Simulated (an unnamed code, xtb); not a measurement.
One start, two levels: H3O4Si (intended: SMILES [O][Si](O)(O)O), flat 2D drawing taken as the geometry.

```xyz
8

O     -1.8248    -0.1966     1.0046
Si    -0.3825    -0.1044     0.2706
O      1.0599    -0.0123    -0.4633
O      0.1618    -1.3258     1.1871
O     -0.9268     1.1169    -0.6457
H      1.2066     0.6361    -1.1451
H      1.0564    -1.6379     1.0826
H     -0.3507     1.5240    -1.2907
```
Charge 0, spin multiplicity 2.

With GFN2-xTB (xtb) the first stationary point (minimum) lies 46.8 kcal/mol below the start; the intended bonds are there; point group C1.

### Question
What does PBE0/def2-TZVP, unrestricted as run in the unnamed code give from the same start?

### Answer
The same connectivity: the first stationary point (first-order saddle, 220i cm⁻¹; Cs, probably held by the symmetry of the start) lies 7.46 kcal/mol below the start; after following the imaginary mode down by a further 45.6 kcal/mol, the intended bonds are there; point group C1.
Bonds (Å): O1–Si2 1.659, Si2–O3 1.636, Si2–O4 1.623, Si2–O5 1.622, O3–H6 0.958, O4–H7 0.959, O5–H8 0.958; angles (°): O1–Si2–O3 113.5, O1–Si2–O4 107.0, O1–Si2–O5 104.5, O3–Si2–O4 107.4, O3–Si2–O5 112.0, O4–Si2–O5 112.5, Si2–O3–H6 117.6, Si2–O4–H7 116.7, Si2–O5–H8 117.5. GFN2-xTB: The run left the plane of its flat start without a push: numerical noise or an electronic solution of lower symmetry broke it.
GFN2-xTB: This xTB method has no spin polarisation; the multiplicity only sets the occupations.
PBE0: Another start of this set ends 1.83 kcal/mol lower at this level (same bonds; that end against this one: another conformation, H–O–Si–O torsions 15/48/54/62/66/106° against 21/25/93/100/102°; C1).
PBE0: <S²> = 0.75. Bonds are judged by distance (1.2 times the sum of covalent radii, 1.32 for bridging hydrogen, 1.5 where pieces are held stiffly; atoms across a flat four-ring of two O, N, S or halogen bridges, and doubly bridged s-block atoms, are not joined).
